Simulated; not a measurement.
Consider the formal exchange of groups at the Si–Al bond: `[SiH3][Al]([Cl])[Cl]` + `C=N[SiH2]Cl` → `C=N[SiH]([SiH3])Cl` + `[Cl][AlH][Cl]`.

Computed with an electronic-structure code on PBE0-D4/def2-TZVP structures; ΔE is electronic, products minus reactants. CBS: MP2 limit from def2 TZ/QZ plus the TZ coupled-cluster correction, frozen cores. This one scheme is used for every species. DFT in def2-TZVPP. Each species was taken in one conformer, which may not be the lowest.

```csv
level,ΔE (eV)
PBE-D4,0.11
CCSD(T)/def2-TZVPP,0.14
```

(1) What does CCSD(T)/CBS give? (Best estimate.)

Largest T1 diagnostic among the species: 0.013.

Answers

(1) The program gave: +0.13 eV. The listed levels differ from it by -0.02, 0.01 eV.

The D4 term adds −0.04 eV with B3LYP and −0.02 eV with PBE0; it sums over pairs of atoms, weighted by their polarisabilities, and B3LYP, whose exchange is more repulsive, gets the larger term.

B3LYP here is the variant with VWN-RPA as its local correlation; programs differ in this.

CCSD(T)/CBS has its own doubt, a few kJ/mol and more with outer-core shells, so smaller differences from it don't rank the levels.

Wall-clock times of runs on species here (4 to 11 atoms): PBE-D4/def2-TZVPP single point (4 runs), 0.8 to 5.5 s each; PBE0-D4/def2-TZVP vibrational analysis (3 runs), 11 s to 3.5 min each. They ran on 2 to 4 threads of Arm Neoverse V1 or Arm Neoverse V2 (where recorded). Some hosts were shared, so the times are rough. The program was a development build.
